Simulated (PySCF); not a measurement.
**Computed properties of C3H5AlClF, SMILES C=C[CH2][Al]([F])[Cl]**

C3H5AlClF, SMILES C=C[CH2][Al]([F])[Cl]. Coordinates come from a PBE0-D3(BJ)/def2-SVP optimisation. The structure was generated by enumeration; whether it is a known compound was not checked. Other conformers were not sampled. All values are computed for the isolated molecule unless a solvent is named; none is compared with measurement here.

**Structure.** All 27 harmonic modes at PBE0-D3(BJ)/def2-SVP (PySCF) are real, so it is a minimum.

**Vibrations.** The strongest infrared lines (harmonic, unscaled, degenerate partners summed) lie at 678 cm⁻¹ (117 km/mol, H 41 %, Al 34 %, C 19 %), 874 cm⁻¹ (91 km/mol, F 46 %, Al 44 %), 975 cm⁻¹ (91 km/mol, H 71 %, C 26 %). The softest mode is at 68 cm⁻¹ and the zero-point energy is 46.5 kcal/mol.

**Electronic structure.** B3LYP/def2-TZVP (PySCF) places the frontier levels at -7.19 and -1.41 eV, a gap of 5.78 eV, and gives a dipole moment of 2.82 D and a mean polarisability of 69.2 bohr³. PBE/def2-TZVP (PySCF) at the same geometry gives -6.31 and -2.11 eV, so its gap is 1.58 eV narrower. An orbital gap is neither the optical nor the fundamental gap.

**Excitations.** TDA-M06-2X/def2-SVPD (PySCF) has S1 at 5.46 eV (227 nm, f = 0.115, bright); the most intense of the 10 singlets computed lies at 6.87 eV (f = 0.14). T1 (TDA) is at 4.01 eV, 1.45 eV under S1. TDA-PBE/def2-SVPD (PySCF) puts S1 at 4.89 eV. No vertical singlet excitation falls in the visible range (under 3.1 eV).

**NMR.** GIAO shifts at B3LYP/pcSseg-1 (PySCF) (non-relativistic, atoms alike by connectivity averaged): ¹³C from 20.7 to 157.7 ppm against TMS; ¹H from 2.2 to 7.1 ppm against TMS; ¹⁹F at -198.4 ppm against CFCl3. Without spin–orbit terms, shifts of atoms bonded to Cl or Br come out too high.
